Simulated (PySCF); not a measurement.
The second ionisation energy along the 6p block

All values are computed (PySCF 2.14, energy differences of UHF-based or UKS calculations, no spin-orbit coupling). Values in eV. The last column holds reference values (NIST; (s) semi-empirical, (t) theoretical, else measured). Unmarked ones compare directly (S terms, centres of terms, or small fine structure); those marked * lie between the lowest fine-structure levels and include a spin-orbit shift.

```csv
element,configurations,MP2 (valence and next inner shell),SCS-MP2 (valence and next inner shell),CCSD(T) (valence and next inner shell),SCS-MP2 (valence),CCSD (valence),LDA,reference
"Tl (x2c-TZVPPall, spin-free X2C)",[Xe] 4f14 5d10 6s2 → [Xe] 4f14 5d10 6s1,20.400,20.282,20.180,19.028,19.115,21.010,20.428
"Pb (x2c-TZVPPall, spin-free X2C)",[Xe] 4f14 5d10 6s2 6p1 → [Xe] 4f14 5d10 6s2,13.567,13.472,13.571,13.394,13.455,13.957,13.869
"Bi (x2c-TZVPPall, spin-free X2C)",[Xe] 4f14 5d10 6s2 6p2 → [Xe] 4f14 5d10 6s2 6p1,15.809,15.671,15.765,15.557,15.651,16.034,16.703 *
"Po (x2c-TZVPPall, spin-free X2C)",[Xe] 4f14 5d10 6s2 6p3 → [Xe] 4f14 5d10 6s2 6p2,18.066,17.884,17.976,17.756,17.874,18.093,19.3 ± 1.7 (s) *
"At (x2c-TZVPPall, spin-free X2C)",[Xe] 4f14 5d10 6s2 6p4 → [Xe] 4f14 5d10 6s2 6p3,17.429,17.422,17.515,17.337,17.403,18.106,17.88 ± 0.02 (s) *
"Rn (x2c-TZVPPall, spin-free X2C)",[Xe] 4f14 5d10 6s2 6p5 → [Xe] 4f14 5d10 6s2 6p4,19.706,19.644,19.680,19.532,19.567,20.189,18.99 ± 0.06 (t) *
```

For Bi, Po, At, Rn a determinant mixes LS terms or the coupling is close to jj, so these rows are model values.

"Valence" correlates the outer s and p shells and, in groups 3 to 12 and the f block, the outer d or f shell, open or full, or the next shell where the ion has no valence electron left; the wider scheme adds the next inner shell.
